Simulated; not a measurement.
A single point on CH5ClGeO2, SMILES `[CH3][Ge]([OH])([OH])[Cl]`.

```yaml
crystal:
  periodic: [false, false, false]
  atoms:
    - {symbol: C, position_ang: [-1.454811, -0.415398, 0.200561]}
    - {symbol: Ge, position_ang: [0.394227, 0.082412, 0.065432]}
    - {symbol: O, position_ang: [1.314270, -1.346202, -0.387175]}
    - {symbol: O, position_ang: [0.713650, 1.350597, -1.122960]}
    - {symbol: Cl, position_ang: [1.145676, 0.864350, 1.938344]}
    - {symbol: H, position_ang: [-1.553723, -1.256811, 0.885672]}
    - {symbol: H, position_ang: [-2.037751, 0.427394, 0.569589]}
    - {symbol: H, position_ang: [-1.815821, -0.705880, -0.786372]}
    - {symbol: H, position_ang: [2.217045, -1.142479, -0.644956]}
    - {symbol: H, position_ang: [1.077250, 2.142017, -0.718125]}
basis:
  gaussian: {orbitals: def2-QZVPP}
correlation: {method: mp2}
```

```sh
$ dft run in.yaml --threads 2 --pin off --events-out ev --progress --plain --max-ram 32768MiB --backend cuda --devices 0, --max-vram 18GiB
```

Shortened log:

```
Functional definition: HF
2959 factors; integrals over basis functions are off by at most 7.9e-4 eV
mean field evaluation 1: about -74163.6103 eV, gradient 5.4e1 eV
mean field evaluation 2: about -74163.7539 eV, gradient 5.4e1 eV
mean field evaluation 4: about -74168.9660 eV, gradient 4.4e0 eV
mean field evaluation 8: about -74169.0264 eV, gradient 4.1e-1 eV
mean field -74169.02681451 eV, -2725.6614618613 hartree, gradient 1.9e-6 eV, S^2 0.000000; 0 other end points of the search recorded, 0 dependent functions left out
17 core orbitals not correlated: weight in the atoms' cores, before any rotation towards them, 1.000 or more for the frozen orbitals, at most 0.000 for the correlated occupied ones
reference -74169.02681451 eV, -2725.6614618613 hartree; 21, 21 occupied and 442, 442 virtual orbitals, 2959 factors
second order -39.04532253 eV of doubles, -0.00000000 eV of singles
Total energy: -74208.07213704 eV, -2727.0963509983 hartree
```

Hardware: 2 threads of an AMD EPYC 7R13 on a shared host and a share of an NVIDIA H100 80 GB. Wall time 6 s, peak host memory 1.1 GiB.
